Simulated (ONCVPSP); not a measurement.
**aluminium (Al) ONCV: all-electron and pseudo phase curves**

```json
{"Element": "aluminium (Al)", "Generator": "ONCVPSP 4.0.1", "Type": "optimised norm-conserving Vanderbilt (ONCV)", "Functional": "PBEsol", "Relativity": "scalar-relativistic", "Frozen core": "[He]", "Valence charge": "11", "Reference configuration": "2s2 2p6 3s2 3p1", "Partial waves": "2s+3s: rc 1.15 bohr, ncon 3, nbas 6, qcut 9.1 1/bohr, 2 projectors; 2p+3p: rc 0.95 bohr, ncon 3, nbas 6, qcut 14 1/bohr, 3 projectors, debl 2.7 Ha", "Local potential": "polynomial inside 0.85 bohr (lpopt 2, dvloc0 6 Ha)", "Core correction": "none"}
```

The phase is arctan(r·R′/R) of the radial function R(r), unwrapped; energies in Ha, scanned from -5 to 5 Ha. A pole is an energy at which the radial function vanishes at the test radius. The pseudo phase is shifted by a multiple of π to meet the all-electron one at the reference energy, and phase errors are pseudo minus all-electron; the curves can meet again beyond the range given. Levels narrower than the energy grid can be missing from the lists of poles.

```tsv
channel	radius (bohr)	reference energy (Ha)	poles, all-electron	poles, pseudo	unbroken range about the reference energy with phases within 0.05 rad	phase error 1 Ha above the reference energy (rad)
s	1.17	-0.28	-3.39	-3.39	the whole range	-0.000
p	0.96	-0.10	-1.29	-1.29	the whole range	-0.000
```

Phases in the s channel:

| E (Ha) | all-electron | pseudo |
| --- | --- | --- |
| -4.96 | 0.374 | 0.374 |
| -4.72 | -0.069 | -0.069 |
| -4.48 | -0.610 | -0.610 |
| -4.24 | -1.023 | -1.023 |
| -4.00 | -1.273 | -1.273 |
| -3.76 | -1.427 | -1.427 |
| -3.52 | -1.529 | -1.529 |
| -3.28 | -1.603 | -1.603 |
| -3.04 | -1.661 | -1.661 |
| -2.80 | -1.708 | -1.708 |
| -2.56 | -1.750 | -1.750 |
| -2.32 | -1.787 | -1.787 |
| -2.08 | -1.822 | -1.822 |
| -1.84 | -1.857 | -1.857 |
| -1.60 | -1.891 | -1.891 |
| -1.36 | -1.927 | -1.927 |
| -1.12 | -1.964 | -1.964 |
| -0.88 | -2.005 | -2.005 |
| -0.64 | -2.050 | -2.050 |
| -0.40 | -2.100 | -2.100 |
| -0.16 | -2.157 | -2.157 |
| 0.08 | -2.224 | -2.224 |
| 0.32 | -2.301 | -2.301 |
| 0.56 | -2.394 | -2.394 |
| 0.80 | -2.505 | -2.505 |
| 1.04 | -2.636 | -2.636 |
| 1.28 | -2.791 | -2.791 |
| 1.52 | -2.967 | -2.967 |
| 1.76 | -3.157 | -3.158 |
| 2.00 | -3.349 | -3.350 |
| 2.24 | -3.531 | -3.533 |
| 2.48 | -3.694 | -3.695 |
| 2.72 | -3.833 | -3.835 |
| 2.96 | -3.950 | -3.952 |
| 3.20 | -4.047 | -4.049 |
| 3.44 | -4.128 | -4.130 |
| 3.68 | -4.195 | -4.197 |
| 3.92 | -4.252 | -4.254 |
| 4.16 | -4.301 | -4.303 |
| 4.40 | -4.343 | -4.345 |
| 4.64 | -4.379 | -4.381 |
| 4.88 | -4.411 | -4.413 |

The ONCVPSP run behind this took 2.6 s on one thread (processor not recorded).
